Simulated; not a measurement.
Reactions of `CC=C[SiH2]N`.

Isolated molecules relaxed with PBE0-D4/def2-TZVP; ΔE leaves out vibrations. CBS: MP2 limit from def2 TZ/QZ plus the TZ coupled-cluster correction, frozen cores. This one scheme is used for every species, atoms too. For atomizations the MP2-based limit and the directly extrapolated one differ by several kJ/mol either way, and by 10 to 25 for some Ge, Se and Sn compounds, so smaller differences from it don't rank the levels. Double bonds are as drawn, so ΔE can hold a change between cis and trans. DFT in def2-TZVPP. Open shells (•) are unrestricted, without spin–orbit coupling. Spin–orbit coupling would lower the free atoms: a little for C, Si. For Se outer-core shells are correlated without core-valence functions, so the limit isn't a true one: a few kJ/mol of doubt a bond, and 10 to 20 or more in all where bonds break to atoms. Scalar relativity is left out up to krypton. One conformer a species, not always the lowest.

| reaction | PBE-D4 (eV) | revPBE-D4 (eV) | ωB97M-V (eV) | B97M-V (eV) | CCSD(T)/CBS(def2) (eV) |
| --- | --- | --- | --- | --- | --- |
| `C/C=C/[SiH2]N` + H₂S → `N[SiH2]S` + propene | -0.59 | -0.58 | -0.58 | -0.58 | -0.58 |
| `C/C=C/[SiH2]N` → `C/C=C/N` + `[SiH2]` | 3.36 | 3.32 | 3.45 | 3.42 | 3.54 |
| `C/C=C/[SiH2]N` → propene + `N[SiH]` | 1.62 | 1.60 | 1.62 | 1.65 | 1.69 |
| `C/C=C/[SiH2]N` + HCl → `C/C=C\[SiH2]Cl` + NH₃ | -0.52 | -0.53 | -0.48 | -0.50 | -0.48 |
| `C/C=C/[SiH2]N` + `C[SeH]` → `C[Se][SiH2]N` + propene | -0.67 | -0.66 | -0.63 | -0.60 | -0.66 |
| `C/C=C/[SiH2]N` → `C/C=N\[SiH2]C` | 0.11 | 0.08 | 0.19 | 0.12 | 0.24 |
| `C/C=C/[SiH2]N` → 3 C• + 9 H• + N• + Si• | 55.77 | 54.61 | 55.13 | 55.06 | 54.95 |
| `C/C=C/[SiH2]N` + `C#CCO` → `C#C[SiH2]N` + `C/C=C/CO` | -0.30 | -0.30 | -0.33 | -0.33 | -0.37 |
| `C/C=C/[SiH2]N` → `C=C[SiH2]NC` | 0.59 | 0.56 | 0.59 | 0.64 | 0.60 |
| `C/C=C/[SiH2]N` + `NCCS` → `CSCCN` + `C=C[SiH2]N` | 0.20 | 0.18 | 0.21 | 0.25 | 0.20 |

Largest T1 diagnostic: 0.015, for `N[SiH]`.

Wall times of runs on species here (2 to 14 atoms): revPBE-D4/def2-TZVPP single point (20 runs), 0.15 to 4.7 s each; PBE-D4/def2-TZVPP single point (20 runs), 0.2 to 6 s each; B97M-V/def2-TZVPP single point (20 runs), 0.55 to 21 s each; wB97M-V/def2-TZVPP single point (20 runs), 0.7 to 27 s each; CCSD(T)/def2-TZVPP single point (20 runs), 0.25 s to 5.1 min each; PBE0-D4/def2-TZVP vibrational analysis (20 runs), 0.9 s to 5.3 min each. They ran on 2 to 4 threads of various AMD EPYC, Arm Neoverse and Intel Xeon processors (where recorded). Some hosts were shared with other jobs. The program was a development build.
